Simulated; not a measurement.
Reaction (substitution at a C–Si bond): `[SiH3]C[SiH2][SeH]` + `O=CO` → `O=COC[SiH3]` + `[SiH3][SeH]`

Gas-phase electronic energies from the program, PBE0-D4/def2-TZVP geometries. CCSD(T)/CBS is the MP2 limit (def2-TZVPP, def2-QZVPP) plus CCSD(T) − MP2 in def2-TZVPP, frozen cores. This one scheme is used for every species. Functionals use def2-TZVPP. B3LYP here is the variant with VWN-RPA as its local correlation; programs differ in this. For Se outer-core shells are correlated without core-valence functions, which leaves a few kJ/mol of doubt a bond. Scalar relativity is left out up to krypton. Each species was taken in one conformer, which may not be the lowest.

(1) Is it downhill or uphill in electronic energy at CCSD(T)/CBS, and by how much? (Best estimate.)

(2) What do these levels give: PBE-D4, r2SCAN-D4, B3LYP-D4, B2PLYP, r2SCAN, PBE0, B3LYP, MP2/def2-TZVPP, CCSD/def2-TZVPP, SCS-MP2/def2-QZVPP, MP2/CBS(def2), CCSD/CBS(def2)? (Estimate.)

Largest T1 diagnostic among the species: 0.016.

Results:

(1) The calculation gave: Uphill: ΔE = +112.9 kJ/mol.

(2) The program gave: PBE-D4 108.6, r2SCAN-D4 109.6, B3LYP-D4 104.4, B2PLYP 103.9, r2SCAN 108.4, PBE0 109.4, B3LYP 96.4, MP2/def2-TZVPP 119.9, CCSD/def2-TZVPP 109.3, SCS-MP2/def2-QZVPP 112.3, MP2/CBS(def2) 123.0, CCSD/CBS(def2) 112.5 kJ/mol.

In def2-TZVPP, CCSD(T) changes the Hartree–Fock value by +13.1 kJ/mol (the triples alone add +0.5 kJ/mol) and MP2 changes it by +23.2 kJ/mol. The D4 term adds +8.0 kJ/mol with B3LYP and +4.5 kJ/mol with PBE0; it sums over pairs of atoms, weighted by their polarisabilities, and B3LYP, whose exchange is more repulsive, gets the larger term. From PBE to PBE0 (25 % exact exchange), in def2-TZVPP and without D4, ΔE moves by +5.6 kJ/mol.

Wall-clock times of runs on species here (5 to 12 atoms): PBE-D4/def2-TZVPP single point (4 runs), 1 to 2.1 s each on 2 to 4 threads; r2SCAN-D4/def2-TZVPP single point (4 runs), 1.5 to 3.4 s each on 2 to 4 threads; PBE0-D4/def2-TZVP relaxation (4 runs), 6.5 to 29 s each on 2 to 4 threads; CCSD(T)/def2-QZVPP single point, 8 min on 2 threads. They ran on various AMD EPYC and Intel Xeon processors (where recorded). Some hosts were shared, so the times are rough. The program was a development build.
